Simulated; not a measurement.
Eu(NCS)2 in a box, plane waves

DFT PBE, spin-orbit coupling, plane waves, PAW, molecule in a box. The geometry was relaxed with Gaussian bases (BP86; Eu lcecp-0-SVP with ECP53, N def2-SVP, C def2-SVP, S def2-SVP).

```yaml
crystal:
  lattice:
    - [9.0, 0.0, 0.0]
    - [0.0, 9.0, 0.0]
    - [0.0, 0.0, 19.4]
  atoms:
    - { symbol: Eu, position: [0.5, 0.5, 0.50002062], spin: 7.0, spin_axis: [0.0, 0.0, 1.0] }
    - { symbol: "N", position: [0.5, 0.5, 0.62273299] }
    - { symbol: C, position: [0.5, 0.5, 0.68540825] }
    - { symbol: S, position: [0.5, 0.5, 0.76808299] }
    - { symbol: "N", position: [0.5, 0.5, 0.37730876] }
    - { symbol: C, position: [0.5, 0.5, 0.31463299] }
    - { symbol: S, position: [0.5, 0.5, 0.23195876] }
basis:
  ecutwfc: 420
  ecutrho_ratio: 4
kpoints:
  mp_grid: { grid: [1, 1, 1] }
hamiltonian:
  xc: pbe
scf:
  occupations: { method: gaussian, width: 0.01 }
output:
  forces: true
  eigenvalues: true
  populations: true
  hubbard: { sites: [{ species: Eu, l: f }] }
  write_density: true
  write_potential: true
  elf: true
  volumetric_format: npy
magnetization:
  noncollinear: true
  spin_orbit: true
```

Command:
```sh
dft run input.yaml --threads 2 --pin off --max-ram 5120MiB --backend cpu --events-out ev --progress --plain --runs-dir out
```
It took 89 s on 2 threads of Arm Neoverse V2, on a shared host, peak memory 2.8 GiB.

How does the SCF go?


```
SCF iter   1: F=—  HF=-11854.934160 eV  |F-HF|=—  |Δ(HF+E_count)|=         —  Δρ=8.92e-2
preconditioner: auto → Resta (q_TF=auto, 1.520 Å⁻¹)  ε∞=1.6  [insulator: Δε(μ)=2.568 eV  Ē_g=6.615 eV  σ=0.010 eV  W_gap=1.00  n_s
spin=Noncollinear: Resta preconditioning applied to the charge; magnetization (m_x, m_y, m_z) channels mix plain (no charge-respon
SCF iter   2: F=—  HF=-11843.003654 eV  |F-HF|=—  |Δ(HF+E_count)|=    1.19e1  Δρ=1.49e-2
SCF iter   3: F=—  HF=-11844.657081 eV  |F-HF|=—  |Δ(HF+E_count)|=    1.65e0  Δρ=8.91e-3
...
SCF iter  13: F=-11849.507534 eV  HF=-11849.507534 eV  |F-HF|=2.24e-8  |Δ(HF+E_count)|=   3.19e-7  Δρ=2.34e-6
iter 14 met the thresholds in force, and the SCF goes on: an eigenvalue changes by 0.24 meV, over its tolerance of 0.06 meV (outpu
SCF iter  14: F=-11849.507534 eV  HF=-11849.507534 eV  |F-HF|=9.34e-9  |Δ(HF+E_count)|=   2.70e-8  Δρ=1.08e-6
Mixer restart at iter 14: flushing history
SCF iter  15: F=-11849.507534 eV  HF=-11849.507534 eV  |F-HF|=8.63e-9  |Δ(HF+E_count)|=   1.40e-8  Δρ=6.28e-7
```

Which levels lie next to the highest filled one (eV, counted from it)?

Filled: -1.19, -1.17, -1.14, -0.65, -0.41, -0.17, -0.12, -0.06, 0.00, 0.00. Empty: 0.50, 0.96, 1.61, 1.80, 2.16, 2.20, 2.42, 2.56.

How is the f shell of Eu1 filled?

Natural occupations, full = 1; spinor: 0.00, 0.00, 0.00, 0.00, 0.01, 0.01, 0.02, 1.00, 1.00, 1.00, 1.00, 1.00, 1.00, 1.00; in all 7.02 e. Spin moment (0.00, 0.00, 6.92) μB, orbital moment (0.00, 0.00, 0.02) μB.

What forces are left at this geometry, relaxed with Gaussian bases (eV/Å)?


```
Eu   0.00  0.00  0.00
N    0.00  0.00  0.20
C    0.00  0.00 -0.28
S    0.00  0.00 -0.51
N    0.00  0.00 -0.20
C    0.00  0.00  0.28
S    0.00  0.00  0.51
```

The open shells may stand above their lowest state.

The forces come from the other functional as well as from the basis.

A frequency check found unstable modes (2, the lowest at -19 cm⁻¹), so the relaxed geometry is a saddle point, or these are noise. An lcecp potential fixes the number of 4f electrons, so in runs with it no electron can move into or out of that shell.
